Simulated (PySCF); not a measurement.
One of the candidates below gave these computed data.

All candidates are C3H10N2OSi2.

* Dipole: 2.73 D [PBE0/pcSseg-1]
* NMR, other nuclei: isotropic shieldings of nuclei other than C and H, by class: -30 (1 N), 237 (1 N), 313 (1 O), 372 (1 Si), 391 (1 Si) ppm [GIAO PBE0/pcSseg-1]
* 13C NMR: chemical shifts (computed TMS as zero) by class: 127.1 (1 C), 18.4 (1 C), 11.2 (1 C) ppm [GIAO PBE0/pcSseg-1]
* 1H NMR: chemical shifts (computed TMS as zero) by class: 5.26 (3 H), 5.05 (1 H), 2.57 (1 H), 2.47 (1 H), 0.93 (2 H), 0.73 (1 H), 0.63 (1 H) ppm [GIAO PBE0/pcSseg-1]
* Rotational structure: rotational constants A, B, C: 1.750, 0.975, 0.880 GHz [GFN2-xTB]

Electronic properties: PySCF, gas phase, density fitting. Levels stand in brackets. One conformer (not necessarily the lowest) at the GFN2-xTB geometry, without solvent, vibrations or thermal averaging. GFN2-xTB frequencies show an imaginary mode (42i cm⁻¹), so this geometry is no minimum at that level. NMR classes are plain means over equivalent atoms (diastereotopic ones count apart unless rotation or inversion swaps them), as if these changed places fast.

Question: Which candidate is it?
A. `N#CCC[Si@H](N)O[SiH3]`
B. `C=N[SiH2][Si@H](N=C)OC`
C. `[H]/N=C\CC(=O)[Si@@H](N)[SiH3]`
D. `C=NC(=C)O[SiH2]N[SiH3]`
E. `N#C[SiH2]CCN[SiH2]O`

Answer: A. It is `N#CCC[Si@H](N)O[SiH3]`. Numbering: `[N:1]#[C:2][CH2:3][CH2:4][Si@H:5]([NH2:6])[O:7][SiH3:8]`. Its formula, C3H10N2OSi2, gives 2 degrees of unsaturation: 0 rings and 2 π bonds in the structure found. 3 carbons fall into 3 classes; from least to most shielded: nitrile carbon [C2] (127.1 ppm), sp3 carbon bound to silicon [C4] (18.4 ppm), sp3 carbon next to a nitrile [C3] (11.2 ppm). Hydrogen classes from least to most shielded: 3 H on an oxygen-bound silicon, Si8 (5.26 ppm), 1 H on an oxygen-bound silicon, Si5 (5.05 ppm), 1 H on an sp3 carbon next to a nitrile, C3 (2.57 ppm), 1 H on an sp3 carbon next to a nitrile, C3 (2.47 ppm), 2 H on a silicon-bound nitrogen, N6 (0.93 ppm, a mean of values up to 0.9 ppm apart in this geometry), 1 H on an sp3 carbon bound to silicon, C4 (0.73 ppm), 1 H on an sp3 carbon bound to silicon, C4 (0.63 ppm). The other shieldings belong to: -30 ppm, nitrile nitrogen [N1]; 237 ppm, silicon-bound nitrogen [N6]; 313 ppm, siloxane oxygen [O7]; 372 ppm, oxygen-bound silicon [Si5]; 391 ppm, oxygen-bound silicon [Si8]. The optimised geometry has point group C1 and is an asymmetric top.

The others, at the same levels:
- `[H]/N=C\CC(=O)[Si@@H](N)[SiH3]` fails: its computed 13C shifts are 243.2 (1 C), 169.4 (1 C), 69.2 (1 C) ppm, 1H shifts are 10.96 (1 H), 7.54 (1 H), 5.43 (1 H), 3.72 (1 H), 3.70 (1 H), 3.34 (3 H), 0.13 (2 H) ppm and rotational constant A is 1.599 GHz (against 1.750 GHz).
- `C=N[SiH2][Si@H](N=C)OC` fails: its computed 13C shifts are 173.4 (1 C), 170.6 (1 C), 52.8 (1 C) ppm, 1H shifts are 8.97 (1 H), 8.82 (1 H), 8.68 (1 H), 8.54 (1 H), 5.51 (1 H), 5.27 (1 H), 5.13 (1 H), 3.77 (3 H) ppm and rotational constant A is 2.019 GHz (against 1.750 GHz).
- `C=NC(=C)O[SiH2]N[SiH3]` fails: its computed 13C shifts are 169.5 (1 C), 154.8 (1 C), 79.7 (1 C) ppm, 1H shifts are 7.90 (1 H), 7.04 (1 H), 5.25 (2 H), 4.72 (3 H), 3.98 (1 H), 3.88 (1 H), -0.04 (1 H) ppm and rotational constant A is 4.503 GHz (against 1.750 GHz).
- `N#C[SiH2]CCN[SiH2]O` fails: its computed 13C shifts are 125.2 (1 C), 37.6 (1 C), 18.4 (1 C) ppm, 1H shifts are 5.05 (2 H), 4.49 (2 H), 3.17 (2 H), 1.72 (1 H), 1.31 (2 H), 0.23 (1 H) ppm and rotational constant A is 1.873 GHz (against 1.750 GHz).

Each candidate is one conformer, not necessarily the lowest. The conformers computed, where there is a choice (atom-mapped SMILES and torsion angles):
- `[N:1]#[C:2][CH2:3][CH2:4][Si@H:5]([NH2:6])[O:7][SiH3:8]`: C2–C3–C4–Si5 -59°, C3–C4–Si5–N6 78°, C4–Si5–O7–Si8 157°, H–N6–Si5–C4 -70°, H–N6–Si5–C4 67°
- `[H]/[N:1]=[CH:2]\[CH2:3][C:4](=[O:5])[Si@@H:6]([NH2:7])[SiH3:8]`: N1–C2–C3–C4 -106°, C2–C3–C4–O5 -78°, C3–C4–Si6–N7 163°, H–N7–Si6–C4 16°, H–N7–Si6–C4 162°
- `[CH2:1]=[N:2][SiH2:3][Si@H:4]([N:5]=[CH2:6])[O:7][CH3:8]`: C1–N2–Si3–Si4 -116°, N2–Si3–Si4–N5 -118°, Si3–Si4–N5–C6 100°, Si3–Si4–O7–C8 166°
- `[CH2:1]=[N:2][C:3](=[CH2:4])[O:5][SiH2:6][NH:7][SiH3:8]`: C1–N2–C3–C4 -44°, N2–C3–O5–Si6 2°, C3–O5–Si6–N7 -177°, O5–Si6–N7–Si8 -176°

The conformers of `N#C[SiH2]CCN[SiH2]O` aren't listed.

Timing: 5 timed runs behind this (PBE0/pcSseg-1 NMR shielding; inputs of 18 atoms) needed 41 to 65 s of wall time each (median 59 s), on one thread of various Arm Neoverse processors. The hosts were shared, so the times are rough.
